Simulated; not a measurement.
InEt2(NH2) (C₄H₁₂InN). Total charge 0; singlet. Geometry B3LYP-D4/def2-SVP; atoms count from 1.

```xyz
18

C     0.451   -1.198    1.348
C    -0.592   -2.115    1.992
C     0.463    1.826   -1.321
C     1.895    1.575   -1.802
In   -0.404    0.237   -0.079
N    -2.429    0.012   -0.259
H     0.996   -0.616    2.110
H     1.215   -1.781    0.806
H    -0.134   -2.823    2.706
H    -1.353   -1.545    2.549
H    -1.129   -2.718    1.241
H     0.410    2.749   -0.717
H    -0.224    1.973   -2.171
H     2.279    2.416   -2.408
H     2.597    1.440   -0.961
H     1.969    0.670   -2.429
H    -3.028    0.564   -0.866
H    -2.981   -0.665    0.259
```

In the def2 sets In takes a core potential; there is no spin–orbit coupling.

Estimate the Mulliken populations from the PBE0/def2-TZVP orbitals of the program.


```
atom  charge (e)
  C1       -0.47
  C2       -0.38
  C3       -0.45
  C4       -0.37
 In5        0.77
  N6       -0.82
  H7        0.13
  H8        0.13
  H9        0.12
 H10        0.13
 H11        0.12
 H12        0.12
 H13        0.13
 H14        0.12
 H15        0.12
 H16        0.12
 H17        0.23
 H18        0.23
```
Mulliken values depend strongly on the basis.

And the Mayer bond orders between heavy atoms (over 0.3)?

C1–C2 1.01 (1.53 Å); C1–In5 0.87 (2.20 Å); C3–C4 1.00 (1.53 Å); C3–In5 0.89 (2.19 Å); In5–N6 0.98 (2.05 Å).
